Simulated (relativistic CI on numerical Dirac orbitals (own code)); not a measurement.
Th LIX: sensitivity of the levels to the model

Base calculation: Dirac-Coulomb-Breit CI, KLI orbitals optimised for each configuration, model QED (radiative potential, 1s self-energy scaled to tabulated hydrogen-like ionisation energies), unscaled Slater integrals.

Configurations in the expansion (outside the closed core [Ar] 3d10): 4s2.4p2, 4s.4p3, 4s2.4p.4d, 4p4, 4s2.4d2, 4s2.4p.4f, 4s.4p2.4d, 4s2.4f2, 4s.4p2.4f, 4p2.4d2, 4s2.4d.4f, 4p3.4d, 4s.4p.4d2, 4p2.4f2, 4p3.4f, 4s.4p.4d.4f, 4s.4p.4f2, 4p2.4d.4f, 4s2.4d.5s, 4s2.4p.5s, 4s2.4f.5s, 4s2.4p.5p, 4p3.5s, 4s.4p.4d.5s, 4s2.4p.5d, 4s.4p2.5s, 4s.4p.4f.5s, 4p2.4d.5s, 4s2.4p.5f, 4s.4p2.5p, 4s2.4p.5g, 4p2.4f.5s, 4s.4p2.5d, 4s2.5s2, 4s.4p2.5f, 4s2.4p.6s. Levels of other configurations are missing.

Variants: (1) QED terms removed; (2) one mean potential for all configurations. Shifts of the energy above 4s2.4p2 3P_0, in eV, for the lowest level and the first level of each name with at least 55 % of one term (blank where a level changes its place among those of its configuration and J or its character, or is not in the variant):

| Level | Base | Δ(1) | Δ(2) |
| --- | --- | --- | --- |
| 4s2.4p2 3P_0 | 0.000 | 0.000 | 0.000 |
| 4s2.4p2 3P_1 | 270.206 | -0.131 | +0.002 |
| 4s2.4p2 1D_2 | 275.921 | -0.128 | +0.002 |
| 4s2.4p.4d 3F°_2 | 481.139 | +0.529 | -0.042 |
| 4s2.4p2 3P_2 | 550.532 | -0.241 | +0.005 |
| 4s2.4p2 1S_0 | 562.919 | -0.238 | +0.006 |
| 4s.4p3 3D°_3 | 687.566 | +2.502 | +0.052 |
| 4s.4p3 3P°_0 | 695.156 | +2.466 | +0.051 |
| 4s.4p3 1D°_2 | 707.976 | +2.405 | +0.046 |
| 4s2.4p.4d 3P°_0 | 776.370 | +0.512 | -0.044 |
| 4s2.4p.4f 3G_3 | 778.830 | +0.559 | -0.283 |
| 4s2.4p.4d 3F°_4 | 816.025 | +0.280 | -0.052 |
| 4s2.4p.4d 3D°_3 | 840.282 | +0.317 | -0.048 |
| 4s2.4p.4d 1P°_1 | 844.536 | +0.315 | -0.046 |
| 4p4 3P_2 | 847.765 | +5.066 | +0.092 |
| 4s.4p2.4d 5D_0 | 880.910 | +3.311 | +0.014 |
| 4s.4p2.4d 3P_0 | 937.667 | +3.111 | +0.008 |
| 4s.4p2.4d 3G_5 | 949.959 | +3.056 | +0.006 |

At this charge energies of transitions that change n are usually good to better than 1 %, and those within a shell (Δn = 0) to a few per cent.

Ionisation energy from the two ground configurations alone: base 3942.27 eV. The NIST ASD value (theoretical) is 3943 eV.

LS names give the leading component of a level, which can be under half, so a name can repeat, a term be missing and a line seem to break the LS rules.

Run times: 3 timed runs behind this took 2 to 3.2 s of wall time each, on one thread (processor not recorded).
